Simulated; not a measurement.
A set of 12 reactions (ligand exchange), with CCSD(T)/CBS values in kJ/mol:

```
                                                                          reaction      ΔE
               `[F][Zn][O][SiH3]` + `CC(C)(C)O` → `CC(C)(C)[O][Zn][F]` + `O[SiH3]`    22.2
`BN(C)[SiH2][SiH3]` + `[SiH3][SiH2][SeH]` → `B[Se][SiH2][SiH3]` + `CN[SiH2][SiH3]`    62.3
                                                `BCN(B)C` + HCl → `BCl` + `BN(C)C`  -101.4
                            `O[SiH2][SiH2][GeH3]` + HBr → `O[SiH2][SiH2]Br` + GeH₄   -71.0
                                `N[SiH](N)[SiH3]` + HBr → `N[SiH]([SiH3])Br` + NH₃   -56.3
                                  `C[SiH2]CB(F)F` + CH₃SH → `CSB(F)F` + `C[SiH2]C`   -41.0
                                   `CBO[SiH](O)F` + `CCO` → `CBOCC` + `O[SiH](O)F`   -15.3
                             `CN[SiH2]F` + `C[SiH2]N` → `C[SiH2]N[SiH2]F` + CH₃NH₂   -10.2
                                         `BBC[SiH3]` + `NCS` → `BNCS` + `BC[SiH3]`  -166.8
                      `N=[CH][AlH2]` + `O[SiH](O)O` → `O[SiH](O)[O][AlH2]` + `C=N`  -175.8
              `CSCS[SiH3]` + `[OH][Sc]([F])[F]` → `[F][Sc]([F])[O][SiH3]` + `CSCS`   -52.2
                   `[BH2][GeH2][Br]` + `N[SiH]1CN1` → `BN[SiH]1CN1` + `[GeH3][Br]`  -143.7
```

Program: an electronic-structure code. Geometries: PBE0-D4/def2-TZVP. ΔE: electronic, gas phase. CCSD(T)/CBS is the MP2 limit (def2-TZVPP, def2-QZVPP) plus CCSD(T) − MP2 in def2-TZVPP, frozen cores. This one scheme is used for every species. DFT in def2-TZVPP. For Br, Ge, Sc, Se outer-core shells are correlated without core-valence functions, which leaves a few kJ/mol of doubt a bond. Scalar relativity is left out up to krypton. One conformer a species, not always the lowest.

Give the mean, mean absolute and largest difference (level minus CCSD(T)/CBS, kJ/mol) for: PBE-D4, PBE0-D4, ωB97X-V, ωB97M-V, B2PLYP, PBE, r2SCAN, PBE0, HF/def2-TZVPP, MP2/def2-TZVPP, CCSD/def2-TZVPP, CCSD(T)/def2-TZVPP, HF/def2-QZVPP, MP2/def2-QZVPP. (An estimate is asked.)

The calculation gave: 
| level | mean | mean absolute | largest |
| --- | --- | --- | --- |
| PBE-D4 | 1.9 | 6.1 | 18.2 |
| PBE0-D4 | 1.8 | 3.7 | 13.4 |
| ωB97X-V | 1.0 | 1.6 | 3.5 |
| ωB97M-V | 0.5 | 2.6 | -6.4 |
| B2PLYP | -2.0 | 3.3 | -6.6 |
| PBE | 1.4 | 5.8 | 13.8 |
| r2SCAN | -1.0 | 2.6 | -6.5 |
| PBE0 | 1.4 | 3.3 | 8.5 |
| HF/def2-TZVPP | -3.2 | 8.3 | -28.5 |
| MP2/def2-TZVPP | -2.3 | 3.0 | -10.0 |
| CCSD/def2-TZVPP | 0.5 | 2.7 | -6.6 |
| CCSD(T)/def2-TZVPP | 0.1 | 2.1 | 5.0 |
| HF/def2-QZVPP | -3.3 | 9.2 | -31.6 |
| MP2/def2-QZVPP | -2.4 | 3.0 | -7.9 |

The largest T1 diagnostic in the set is 0.017, for `[OH][Sc]([F])[F]` (customary mark 0.02).

CCSD(T)/CBS is a level of theory with its own doubt, and the functionals carry their triple-zeta basis error, so these figures describe this set and don't rank the functionals.

Wall-clock times of runs on species here (2 to 16 atoms): PBE-D4/def2-TZVPP single point (47 runs), 0.25 to 6.5 s each on 2 to 4 threads, plus one NVIDIA H100 GPU for 2 of the runs; wB97X-V/def2-TZVPP single point (47 runs), 0.6 to 17 s each on 2 to 4 threads, plus one NVIDIA H100 GPU for 2 of the runs; MP2/def2-QZVPP single point (37 runs), 3.2 to 55 s each on 2 to 4 threads, plus one NVIDIA H100 GPU for one of the runs; PBE0-D4/def2-TZVP vibrational analysis (39 runs), 1.5 s to 5 min each on 2 to 4 threads, plus one NVIDIA H100 GPU for 2 of the runs. They ran on various AMD EPYC, Arm Neoverse and Intel Xeon processors (where recorded). Some hosts and some GPUs were shared, and the program was a development build.
